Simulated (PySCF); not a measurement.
FH4InO2S, neutral, multiplicity 1. Atoms are numbered in the order given.

```xyz
9

In     0.3636     0.2911     0.0594
F      1.7942    -0.1825    -1.2187
O      0.2725    -0.8421     1.7407
H      1.1366    -1.1625     2.0351
O     -0.4821     2.1057    -0.0197
H     -0.1557     2.5965    -0.7878
S     -1.8302    -1.3715    -0.4848
H     -1.3171    -1.7546     0.7255
H     -2.6689    -0.4660     0.0736
```
Charge 0, spin multiplicity 1.

Coordinates come from a B3LYP-D3(BJ)/def2-SVP optimisation. The def2 effective core potentials stand for the cores of In; spin–orbit coupling is left out. One conformer was computed; it need not be the lowest.

Computed with r2SCAN/def2-TZVP (PySCF).

Isolated molecule, no solvent.

```json
{
  "total_energy": "-841.15703 hartree",
  "highest_occupied_level": "-7.20 eV",
  "lowest_empty_level": "-2.44 eV",
  "orbital_gap": "4.77 eV",
  "dipole_moment": "2.09 D",
  "quadrupole, principal values (traceless, Buckingham form, about the centre of nuclear charge)": "-14.87, 5.11, 9.76 D·Å",
  "mean_static_polarisability": "63.4 bohr³ (9.39 Å³)",
  "polarisability_principal_values": "55.2, 63.0, 72.0 bohr³"
}
```
